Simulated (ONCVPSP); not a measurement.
Building the ONCV potential for Ga (PBE, scalar-relativistic).

| Item | Value |
| --- | --- |
| Element | Ga |
| Generator | ONCVPSP 4.0.1 |
| Type | optimised norm-conserving Vanderbilt (ONCV) |
| Functional | PBE |
| Relativity | scalar-relativistic |
| Frozen core | [Ar] |
| Valence charge | 13 |
| Reference configuration | 3d10 4s2 4p1 |
| Partial waves | 4s: rc 1.95 bohr, ncon 4, nbas 7, qcut 3.4 1/bohr, 3 projectors, debl 1.9 Ha; 4p: rc 2.00 bohr, ncon 4, nbas 8, qcut 4.2 1/bohr, 2 projectors, debl 0.6 Ha; 3d: rc 0.95 bohr, ncon 5, nbas 10, qcut 17.2 1/bohr, 2 projectors, debl 0.3 Ha |
| Local potential | polynomial inside 0.65 bohr (lpopt 3, dvloc0 6 Ha) |
| Core correction | Teter function fitted to the true core (icmod 2), fcfact 0.65 |

In the d channel the program set the typed energies aside and used -0.704, 0.250 Ha.

All-electron outer shells of the reference configuration (PBE, scalar-relativistic, ld1.x):

```csv
shell,level (eV),outermost node (bohr),outermost maximum (bohr)
3s,-148.13,0.27,0.56
3p,-98.86,0.24,0.56
3d,-19.15,–,0.53
4s,-8.95,0.81,1.90
4p,-2.58,0.87,2.53
```

(1) Estimate the cutoffs (Ha) at which the residual kinetic energy of the hardest occupied pseudo-wave falls to 1 and 0.1 mHa per electron.

(2) Does the potential have ghost states?

(3) Which valence shell sets the plane-wave cutoff?

Results:

(1) 120 Ha and 133 Ha.

(2) No bound ghost flagged; GHOST(+) flagged for s at 17.8 eV, p at 39.9 eV.

(3) 3d: 120 Ha for 1 mHa per electron, against 11 Ha for 4s.

Its largest configuration-test error is -313 meV (3d9 4s2 4p2). 1 of 4 tests not solved or not reliable.

The ONCVPSP run behind this took 3 s (wall time) on one thread (processor not recorded).
